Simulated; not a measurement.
Reaction (hydrogenolysis of the Si–O bond): `O[SiH](O)C[SiH](O)Cl` + H₂ → `O[SiH2]C[SiH](O)Cl` + H₂O

Gas-phase electronic energies from the program, PBE0-D4/def2-TZVP geometries. CCSD(T)/CBS is the MP2 limit (def2-TZVPP, def2-QZVPP) plus CCSD(T) − MP2 in def2-TZVPP, frozen cores. This one scheme is used for every species. DFT in def2-TZVPP. B3LYP here is the variant with VWN-RPA as its local correlation; programs differ in this. One conformer a species, not always the lowest.

```tsv
level	ΔE (kcal/mol)	difference from CCSD(T)/CBS
PBE-D4	24.5	-0.3
B3LYP-D4	25.6	0.8
ωB97X-V	25.1	0.3
ωB97M-V	25.9	1.1
PBE	23.2	-1.6
r2SCAN	26.4	1.6
PBE0	23.0	-1.8
B3LYP	23.6	-1.2
HF/def2-TZVPP	22.2	-2.6
CCSD/def2-TZVPP	24.0	-0.8
CCSD(T)/def2-TZVPP	24.8	0.0
HF/def2-QZVPP	22.2	-2.6
MP2/def2-QZVPP	26.2	1.4
HF/CBS(def2)	22.2	-2.6
MP2/CBS(def2)	26.1	1.3
CCSD/CBS(def2)	23.9	-0.9
CCSD(T)/CBS	24.8	0
```

Largest T1 diagnostic among the species: 0.011.

In def2-TZVPP, CCSD(T) changes the Hartree–Fock value by +2.7 kcal/mol (the triples alone add +0.8 kcal/mol) and MP2 changes it by +4.0 kcal/mol. The D4 term adds +2.0 kcal/mol with B3LYP and +1.1 kcal/mol with PBE0; it sums over pairs of atoms, weighted by their polarisabilities, and B3LYP, whose exchange is more repulsive, gets the larger term.

CCSD(T)/CBS has its own doubt, a few kJ/mol and more with outer-core shells, so smaller differences from it don't rank the levels.

Wall-clock times of runs on species here (2 to 14 atoms): B97M-V/def2-TZVPP single point (2 runs), 0.15 to 0.55 s each on 2 threads; PBE0-D4/def2-TZVP relaxation (4 runs), 0.15 to 84 s each on 2 threads, plus one NVIDIA H100 GPU for 2 of the runs. The processor was AMD EPYC 7R13 (where recorded). Some hosts and some GPUs were shared with other jobs. The program was a development build.
